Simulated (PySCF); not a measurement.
**NQR parameters of SMILES N#[C][Pd]([C]#N)(<-[P](F)(F)F)<-[P](F)(F)F, C₂F₆N₂P₂Pd**

Bonds: Pd1-C2 1.969 Å, Pd1-C4 1.971 Å, Pd1-P6 2.265 Å, Pd1-P10 2.269 Å, C2-N3 1.162 Å, C4-N5 1.162 Å, P6-F7 1.562 Å, P6-F8 1.577 Å, P6-F9 1.564 Å, P10-F11 1.560 Å, P10-F12 1.572 Å, P10-F13 1.572 Å.

Method: field gradients with picture change at PBE0/pcSseg-1 (x2c-TZVPall-2c with s functions decontracted on Pd), two-component X2C with spin–orbit coupling (screened-nuclear two-electron part), gas phase, finite nuclei, structure from PBE0-D3(BJ)/def2-SVP; PySCF 2.14 with density-fitted X2C routines.

Quadrupole moments (barn): 105Pd 0.66, 14N 0.02044. Density functionals give field gradients at transition metals only roughly, most of all for d10 centres.

(1) Give Vzz, the asymmetry η and eQq/h.

(2) What do the heavy atoms' gradients become without picture change?

## Answers

(1) 
```
nucleus  atoms  Vzz (au)     η  eQq/h (MHz)
  105Pd    Pd1    -0.427  0.80        -66.2
    14N  N3/N5    -0.978  0.13        -4.70
```

(2) 
```json
{"atoms": "Pd1", "with picture change": "-0.427", "without": "0.825"}
```

Vzz in au. Without picture change the untransformed operator acts on decoupled orbitals, whose amplitude near the nucleus is too large.

Timing: the PySCF run behind this (13 atoms in its input) needed 13 min of wall time on one thread of Intel Xeon 6975P-C, with a peak memory of 2.5 GiB. The host was shared, so the time is rough.
